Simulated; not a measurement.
CH$_{10}$O$_{2}$Si$_{2}$, closed shell: a trajectory.

Input (in.yaml):

```yaml
crystal:
  periodic: [false, false, false]
  atoms:
    - {symbol: Si, position_ang: [-0.225284, -0.298274, -0.361907]}
    - {symbol: H, position_ang: [0.980129, -0.845659, -1.032519]}
    - {symbol: O, position_ang: [-1.366661, -0.043465, -1.525828]}
    - {symbol: Si, position_ang: [-1.687895, 0.675172, -2.950388]}
    - {symbol: H, position_ang: [0.059459, 1.017845, 0.267977]}
    - {symbol: H, position_ang: [-0.836126, -1.247327, 0.593150]}
    - {symbol: H, position_ang: [2.415144, -0.340816, 1.302808]}
    - {symbol: O, position_ang: [1.600767, -0.778233, 1.562297]}
    - {symbol: C, position_ang: [1.204081, -0.294018, 2.829666]}
    - {symbol: H, position_ang: [-3.042895, 0.265062, -3.395695]}
    - {symbol: H, position_ang: [-1.648058, 2.156684, -2.811731]}
    - {symbol: H, position_ang: [-0.691378, 0.272013, -3.980115]}
    - {symbol: H, position_ang: [1.003937, 0.783113, 2.812925]}
    - {symbol: H, position_ang: [1.953438, -0.510315, 3.598175]}
    - {symbol: H, position_ang: [0.281341, -0.811683, 3.091087]}
basis:
  gaussian: {orbitals: def2-SVP}
hamiltonian: {xc: pbe0, dispersion: d4}
md: {n_steps: 30, timestep: 0.5, temperature: 300, ensemble: npt_langevin, seed: 89, pressure: 1.0, initial_velocities: maxwell_boltzmann}
```

Launched with

```bash
dft run in.yaml --threads 8 --pin off --events-out ev --progress --plain --max-ram 19148MiB
```

The run's output:

```
Error: invalid value for `basis.gaussian`: such a run doesn't read md.pressure; remove what it names
```

Time: 0.05 s of wall clock on 8 CPU threads of an Arm Neoverse V2; the host was shared. Peak host memory: 0.77 GiB.


The program refused the input. A pressure has no meaning for a molecule without a cell.